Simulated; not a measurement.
One start relaxed at several levels (unnamed code in def2-TZVP; the program runs unrestricted): VCl2, multiplicity 4.

```xyz
3

V      0.0276    -0.0324    -0.4379
Cl     2.4369     0.0256     0.2337
Cl    -2.4645     0.0067     0.2041
```
Charge 0, spin multiplicity 4.

Bonds are judged by distance (1.2 times the sum of covalent radii, 1.32 for bridging hydrogen, 1.5 where pieces are held stiffly; atoms across a flat four-ring of two O, N, S or halogen bridges, and doubly bridged s-block atoms, are not joined).

The multiplicity alone is fixed; the levels may sit in different spatial states.

```
level         first stationary point  lowering from it (kcal/mol)     final structure  point group  Cl–V bonds (Å)  lowest mode (cm⁻¹)  rough cost (core-s, shared machine)
------------  ----------------------  ---------------------------  ------------------  -----------  --------------  ------------------  -----------------------------------
r2SCAN                       minimum                          0.0  same bonds, linear          D∞h           2.194                  27                                  600
B3LYP (VWN5)                 minimum                          0.0  same bonds, linear          D∞h           2.208                  39                                  300
PBE0                         minimum                          0.0  same bonds, linear          D∞h           2.193                  36                                  400
```

No other multiplicity that converged ends lower.
r2SCAN: At the end point <S²> = 3.78.
B3LYP (VWN5), PBE0: At the end point <S²> = 3.77.
